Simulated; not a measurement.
Sm II, 61 electrons, occupied as [Xe] 4f6 6s1 (the NIST ground configuration).

Method: scalar-relativistic Kohn-Sham, r2SCAN, spin-unpolarised, spherical densities, finite nucleus; meta-GGA in the generalised Kohn-Sham scheme; Fermi nuclear charge, rms radius 5.0819 fm; computed with a radial shooting solver on a logarithmic mesh with Libxc functionals.

Energy parts (eV):
total: -283744.15
kinetic: 303285.55
electron-nucleus: -690335.13
Hartree: 109715.37
exchange-correlation: -6409.94

Orbitals (lengths in bohr, moments of r in powers of bohr; <r^-3> diverges for s and p1/2; r(90%) holds 90 % of the orbital's charge):
orbital  occ.  eigenvalue (eV)  <r^-3>      <r^4>  r(90%)
1s          2        -46751.60       -  1.319e-06  0.0411
2s          2        -7665.807       -  0.0002122   0.150
2p          6        -6835.595   10170  0.0001575   0.139
3s          2        -1692.202       -   0.008285   0.373
3p          6        -1431.259    2111   0.008686   0.379
3d         10        -1078.086   285.3   0.007039   0.360
4s          2        -344.9002       -     0.2085   0.832
4p          6        -258.7046   459.7     0.2737   0.891
4d         10        -137.3207   51.80     0.4475    1.01
4f          6          -8.2756   6.152      6.843    1.77
5s          2         -50.7827       -      7.530    2.04
5p          6         -30.2449   60.23      15.00    2.42
5d          0          -6.9643   2.655      172.4    4.50
6s          1          -8.2847       -      479.6    5.79
6p          0          -5.0882   5.598      936.7    6.82

The highest occupied level is 4f at -8.276 eV. The electron density at the nucleus is 5.565e+05 e/bohr^3 (large components only). The density falls to 0.001 e/bohr^3 at r = 4.58 bohr.

Time and hardware: the calculation behind this took 0.2 s of wall time on one thread (processor not recorded).
